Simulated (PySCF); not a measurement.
**Question.** What does the GFN2-xTB structure of `O=S(=O)([O-])c1ccco1` look like in three dimensions? (Charge -1.)

**Answer.** 
```xyz
12
C4H3O4S angstrom
O      2.3465   -1.5350    0.1122
S      2.1335   -0.0928    0.1241
O      2.4703    0.5589    1.3832
O      2.6094    0.5983   -1.0675
C      0.3180    0.0470    0.0215
C     -0.6321   -0.9238   -0.0766
C     -1.8816   -0.2559   -0.1265
C     -1.5895    1.0719   -0.0563
O     -0.2590    1.2577    0.0332
H     -0.4451   -1.9766   -0.1097
H     -2.8571   -0.6972   -0.2016
H     -2.2120    1.9468   -0.0621
```

Orientation and origin are arbitrary. Atoms count from 1 in this order. The 5-membered ring C5–C6–C7–C8–O9 has internal angles of 105.6° to 110.5°; it is planar, 0.00 Å rms from its mean plane, widest ring torsion 0°. C6 (aromatic CH carbon) is planar (angles 128.1°, 125.6° and 106.3°, sum 360.0°, 0.00 Å off the plane of its three neighbours). C8 (aromatic CH next to a ring oxygen) is planar (angles 132.1°, 117.4° and 110.5°, sum 360.0°, 0.00 Å off the plane of its three neighbours). Of the pairs four or more bonds apart, O1···H10 is among the closest relative to their van der Waals radii: 2.83 Å, 104 % of the sum of Bondi's values.

Bonds between heavy atoms (Å): O1=S2 1.458, S2=O3 1.457, S2–O4 1.457, S2–C5 1.824, C5–C6 1.362, C6–C7 1.418, C7–C8 1.361, C8–O9 1.346, C5–O9 1.341.

Structure optimised with GFN2-xTB, isolated species.

Point group: Cs (tolerance 0.08 Å). No GFN2-xTB frequencies stand behind this structure, so it isn't proved a minimum.

All values are computed, not measured.

The PBE0/pcSseg-1 NMR shielding run behind this (12 atoms in its input) took 25 s on one thread (processor not recorded).
